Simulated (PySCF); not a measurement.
In(H)2(OH)(PH3) (H6InOP), SMILES P.[InH2][OH] (of its parts, which are bonded in the computed structure), neutral, multiplicity 1.

Coordinates come from a PBE0-D3(BJ)/def2-SVP optimisation. The def2 effective core potentials stand for the cores of In; spin–orbit coupling is left out.

Level of theory: IEF-PCM-ωB97X/def2-SVP in PySCF.

The values are the electrostatic part of the solvation free energy, E(continuum) − E(gas) at the gas-phase geometry, in a cavity of scaled van der Waals radii (PySCF's table); cavitation and dispersion terms are not included. A continuum can't describe solvent molecules that bind to the metal. In vacuum the orbital gap is 11.03 eV. The dipole moment in vacuum is 2.81 D.

Computed values in water (ε = 78.36), cyclohexanone (ε = 15.62), benzene (ε = 2.27):
| solvent | ε | ΔG(elec) (kcal/mol) | dipole (D) | gap (eV) |
|---|---|---|---|---|
| water | 78.36 | -7.5 | 3.58 | 11.24 |
| cyclohexanone | 15.62 | -6.9 | 3.52 | 11.23 |
| benzene | 2.27 | -3.4 | 3.15 | 11.13 |
